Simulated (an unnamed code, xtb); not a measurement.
## C3H10SSeSi: 5 structures ranked

5 gas-phase structures of C3H10SSeSi, from a drawn sample of its isomers (lower ones may exist). Each was relaxed with GFN2-xTB; where two conformers were screened, the lower at r2SCAN-D4/def2-SVP is listed:

A. `CSCC[SiH2][SeH]`, a singlet
B. `CC[Si@H](S)[Se]C`, a singlet
C. `CCS[Si@H](C)[SeH]`, a singlet
D. `CC[Si@H]([SeH])SC`, a singlet
E. `C[Se]CCS[SiH3]`, a singlet

Task: Make a reasoned guess at their ranking by r2SCAN-D4/def2-SVP single-point energy.

Result: Calculated order at r2SCAN-D4/def2-SVP: C (0.0), D (13.0), B (21.8), A (117.3), E (168.8) kJ/mol.

Energies above the lowest of each column, in kJ/mol; the last columns are at PBE-D3(BJ)/def2-SVP geometries and were run for some of them only (a dash: not run or not comparable):

```
structure  GFN2-xTB  HF/STO-3G  r2SCAN-D4/def2-SVP  PBE-D3(BJ)/def2-SVP  CCSD(T)/def2-SVP + ΔMP2/def2-TZVPP
        C       0.0        0.0                 0.0                  0.0                                 0.0
        D       7.4        7.8                13.0                 10.5                                12.7
        B       0.1       13.3                21.8                 14.3                                10.0
        A      67.4       92.2               117.3                    –                                   –
        E      64.3      145.9               168.8                    –                                   –
```

Every level run on C puts it lowest or level with the lowest. CCSD(T)/def2-SVP + ΔMP2/def2-TZVPP orders those it was run on as C (0.0), B (10.0), D (12.7) kJ/mol. Less than 1 kcal/mol parts B and D, so the order within that pair means little. Flexible structures stand in one conformer each, not always the lowest. Frequencies (GFN2-xTB) were run for B, C, D alone. ΔMP2 is the change of the MP2 energy from the smaller to the larger basis.

Over these structures GFN2-xTB departs from r2SCAN-D4/def2-SVP by 32.7 kJ/mol on average once a common shift is removed. The r2SCAN-D4/def2-SVP energy: about 2.6 s on a shared host (unnamed code).

Hardware for the timed runs behind this: 4 threads of Arm Neoverse V1. The machines were shared, and the unnamed code was a development build.
